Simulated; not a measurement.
Consider the substitution at a C–B bond: `CCBO` + `CNBCl` → `CCN(C)BCl` + `BO`.

Isolated molecules relaxed with PBE0-D4/def2-TZVP; ΔE leaves out vibrations. CCSD(T)/CBS is the MP2 limit (def2-TZVPP, def2-QZVPP) plus CCSD(T) − MP2 in def2-TZVPP, frozen cores. This one scheme is used for every species. DFT in def2-TZVPP. Each species was taken in one conformer, which may not be the lowest.

Task: Is it downhill or uphill in electronic energy at CCSD(T)/CBS, and by how much? (An estimate is asked.)

Result: the program gave: Uphill: ΔE = +0.55 eV.

Task: What do these levels give: PBE-D4, ωB97X-V, PBE, PBE0, CCSD/def2-TZVPP, SCS-MP2/def2-QZVPP? (Estimate.)

Result: Computed: PBE-D4 0.60, ωB97X-V 0.57, PBE 0.67, PBE0 0.67, CCSD/def2-TZVPP 0.56, SCS-MP2/def2-QZVPP 0.53 eV.

Largest T1 diagnostic among the species: 0.014.

The D4 term adds −0.11 eV with B3LYP and −0.06 eV with PBE0; it sums over pairs of atoms, weighted by their polarisabilities, and B3LYP, whose exchange is more repulsive, gets the larger term. In def2-TZVPP, CCSD(T) changes the Hartree–Fock value by −0.14 eV (the triples alone add −0.03 eV) and MP2 changes it by −0.15 eV.

B3LYP here is the variant with VWN-RPA as its local correlation; programs differ in this.

Wall times of runs on species here (5 to 15 atoms): PBE0-D4/def2-TZVPP single point (4 runs), 0.65 to 20 s each on 2 threads, plus one NVIDIA H100 GPU for one of the runs; PBE0-D4/def2-TZVP vibrational analysis (3 runs), 13 s to 4 min each on 2 threads. The processor was AMD EPYC 7R13 (where recorded). Some hosts and some GPUs were shared with other jobs. The program was a development build.
